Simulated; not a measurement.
Species: Eu2+. Configuration: [Xe] 4f7.

Calculated with a radial shooting solver on a logarithmic mesh with Libxc functionals: Dirac Kohn-Sham, OLYP, spin-unpolarised, spherical densities, finite nucleus; open shells fill j = l - 1/2 first; Fermi nuclear charge, rms radius 5.1115 fm.

Energy parts (hartree):
part                       energy
total                 -10854.8268
kinetic                11800.9778
electron-nucleus      -26605.8276
Hartree                 4197.1200
exchange-correlation    -247.0970

Orbitals (lengths in bohr, moments of r in powers of bohr; r(max) is where P^2 peaks):
| orbital | occ. | eigenvalue (hartree) | <1/r> | <r> | r(max) | small-component weight |
|---|---|---|---|---|---|---|
| 1s1/2 | 2 | -1775.814 | 70.21 | 0.02232 | 0.01420 | 5.49e-02 |
| 2s1/2 | 2 | -292.0719 | 16.72 | 0.09459 | 0.08072 | 1.21e-02 |
| 2p1/2 | 2 | -277.1588 | 16.70 | 0.07907 | 0.06107 | 1.22e-02 |
| 2p3/2 | 4 | -253.3498 | 14.82 | 0.08579 | 0.06680 | 1.13e-02 |
| 3s1/2 | 2 | -64.66712 | 6.089 | 0.2491 | 0.2291 | 3.82e-03 |
| 3p1/2 | 2 | -58.22306 | 6.004 | 0.2387 | 0.2162 | 3.76e-03 |
| 3p3/2 | 4 | -53.36543 | 5.530 | 0.2516 | 0.2283 | 3.52e-03 |
| 3d3/2 | 4 | -42.21962 | 5.408 | 0.2234 | 0.1816 | 3.40e-03 |
| 3d5/2 | 6 | -41.16078 | 5.289 | 0.2274 | 0.1850 | 3.33e-03 |
| 4s1/2 | 2 | -13.22631 | 2.540 | 0.5659 | 0.5276 | 1.21e-03 |
| 4p1/2 | 2 | -10.73548 | 2.433 | 0.5789 | 0.5326 | 1.13e-03 |
| 4p3/2 | 4 | -9.66315 | 2.272 | 0.6083 | 0.5586 | 1.05e-03 |
| 4d3/2 | 4 | -5.56279 | 2.053 | 0.6478 | 0.5682 | 8.83e-04 |
| 4d5/2 | 6 | -5.37016 | 2.012 | 0.6583 | 0.5767 | 8.60e-04 |
| 5s1/2 | 2 | -2.13781 | 0.9650 | 1.378 | 1.235 | 2.51e-04 |
| 5p1/2 | 2 | -1.46790 | 0.8491 | 1.549 | 1.351 | 1.98e-04 |
| 5p3/2 | 4 | -1.32603 | 0.7932 | 1.642 | 1.428 | 1.77e-04 |
| 4f5/2 | 6 | -0.60768 | 1.429 | 0.9449 | 0.5897 | 4.75e-04 |
| 4f7/2 | 1 | -0.58473 | 1.409 | 0.9619 | 0.5949 | 4.65e-04 |

The highest occupied level is 4f7/2 at -15.911 eV. For comparison, the ionisation energy in NIST's Atomic Spectra Database is 24.84 eV (semi-empirical). In exact Kohn-Sham theory the highest level is minus the ionisation energy, but local and semilocal functionals leave it too shallow, through self-interaction and a potential that decays too fast; potentials with the right tail come closer. The density falls to 0.001 e/bohr^3 at r = 3.50 bohr.

Run on one thread of a shared host, so times are rough (Arm Neoverse V2): 0.14 s of CPU time, 0.14 s wall, 15 iterations on 2254 mesh points.

Beside tabulated values, note that spin-unpolarised runs miss the spin-polarisation part of the exchange energy of open shells.
